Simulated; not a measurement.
Reactions of C₂H₇NSi₂ (`NC#C[SiH2][SiH3]`).

Program: an electronic-structure code. Geometries: PBE0-D4/def2-TZVP. ΔE: electronic, gas phase. CCSD(T)/CBS adds triple-zeta CCSD(T) − MP2 to the extrapolated MP2 energy (def2 sets, frozen cores). This one scheme is used for every species. Functionals use def2-TZVPP. B3LYP here is the variant with VWN-RPA as its local correlation; programs differ in this. For Ga, Se outer-core shells are correlated without core-valence functions, which leaves a few kJ/mol of doubt a bond. Scalar relativity is left out up to krypton. Each species was taken in one conformer, which may not be the lowest.

```csv
reaction,B3LYP-D4 (kcal/mol),MP2/CBS(def2) (kcal/mol),ωB97M-V (kcal/mol)
`NC#C[SiH2][SiH3]` + `C=C[Si](O)(O)O` → `C=C[Si](O)(O)O[SiH3]` + `NC#C[SiH3]`,-24.3,-25.6,-24.6
`NC#C[SiH2][SiH3]` + `O[SiH2]S` → `O[SiH2]S[SiH2][SiH3]` + `C#CN`,-3.1,-4.5,-3.8
`NC#C[SiH2][SiH3]` + H₂Se → `NC#C[SeH]` + `[SiH3][SiH3]`,18.3,19.8,18.9
`NC#C[SiH2][SiH3]` + `O[SiH2]S` → `O[SiH2]S[SiH3]` + `NC#C[SiH3]`,-13.5,-16.6,-14.9
`NC#C[SiH2][SiH3]` → `C1=N[SiH2]C[SiH2]1`,-43.3,-46.8,-47.9
`NC#C[SiH2][SiH3]` + `[OH][GaH][SH]` → `[SiH3][O][GaH][SH]` + `NC#C[SiH3]`,-24.2,-25.5,-24.5
`NC#C[SiH2][SiH3]` + `CCl` → `[SiH3][SiH2]CCl` + `C#CN`,14.3,14.1,13.2
`NC#C[SiH2][SiH3]` → `[SiH3]C1=CN1[SiH3]`,38.5,35.8,36.9
`NC#C[SiH2][SiH3]` + HCl → `[SiH3]Cl` + `NC#C[SiH3]`,-21.0,-23.7,-22.7
`NC#C[SiH2][SiH3]` + H–F → `NC#CF` + `[SiH3][SiH3]`,45.3,53.3,45.4
```

Task: Give the CCSD(T)/CBS values in the same order. (Estimate.)

Result: the program gave: -24.1, -4.0, 19.7, -14.3, -46.4, -24.0, 13.4, 36.7, -21.5, 49.5 kcal/mol.

Largest T1 diagnostic: 0.014, for `[OH][GaH][SH]`.

Wall-clock times of runs on species here (2 to 15 atoms): PBE0-D4/def2-TZVPP single point (21 runs), 0.15 to 6.5 s each on 2 to 4 threads, plus one NVIDIA H100 GPU for one of the runs; PBE0-D4/def2-TZVP vibrational analysis (15 runs), 1.2 s to 3.7 min each on 2 to 4 threads, plus one NVIDIA H100 GPU for one of the runs. They ran on various AMD EPYC, Arm Neoverse and Intel Xeon processors (where recorded). Some hosts and some GPUs were shared with other jobs. The program was a development build.
